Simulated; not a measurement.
Reaction (ligand exchange at the Al–S bond): `[OH][AlH][S]BF` + H₂S → `[OH][AlH][SH]` + `FBS`

Gas-phase electronic energies from the program, PBE0-D4/def2-TZVP geometries. CBS: MP2 limit from def2 TZ/QZ plus the TZ coupled-cluster correction, frozen cores. This one scheme is used for every species. Functionals use def2-TZVPP. B3LYP here is the variant with VWN-RPA as its local correlation; programs differ in this. Each species was taken in one conformer, which may not be the lowest. Close contacts that the SMILES don't draw, and that count in the energies: F···Al 2.04 Å in `[OH][AlH][S]BF`.

CCSD(T)/CBS gives +0.14 eV.

Another level gave +0.09 eV. Which?
A. CCSD/def2-TZVPP
B. B3LYP/def2-TZVPP
C. CAM-B3LYP/def2-TZVPP
D. HF/def2-TZVPP

A. CCSD/def2-TZVPP 0.09, B3LYP -0.01, HF/def2-TZVPP -0.07, CAM-B3LYP 0.04 eV.

Largest T1 diagnostic among the species: 0.014.

Leaving LDA and LC-ωPBE aside and taking each functional with its dispersion term where it has one, the values, not all of them listed here, spread over 0.11 eV, from BLYP-D4 to ωB97M-V. LDA lies +0.11 eV from PBE without D4. At CCSD(T), def2-SVP lies +0.04 eV from the extrapolated value and def2-TZVPP −0.02 eV.

CCSD(T)/CBS has its own doubt, a few kJ/mol and more with outer-core shells, so smaller differences from it don't rank the levels.

Wall-clock times of runs on species here (3 to 8 atoms): CCSD(T)/def2-SVP single point (4 runs), 0.15 to 4.8 s each; B97M-V/def2-TZVPP single point (4 runs), 0.55 to 16 s each; wB97M-V/def2-TZVPP single point (4 runs), 0.7 to 18 s each; PBE0-D4/def2-TZVP vibrational analysis (4 runs), 2.9 s to 2.9 min each. They ran on 2 threads of Arm Neoverse V1 (where recorded). Some hosts were shared, and the program was a development build.
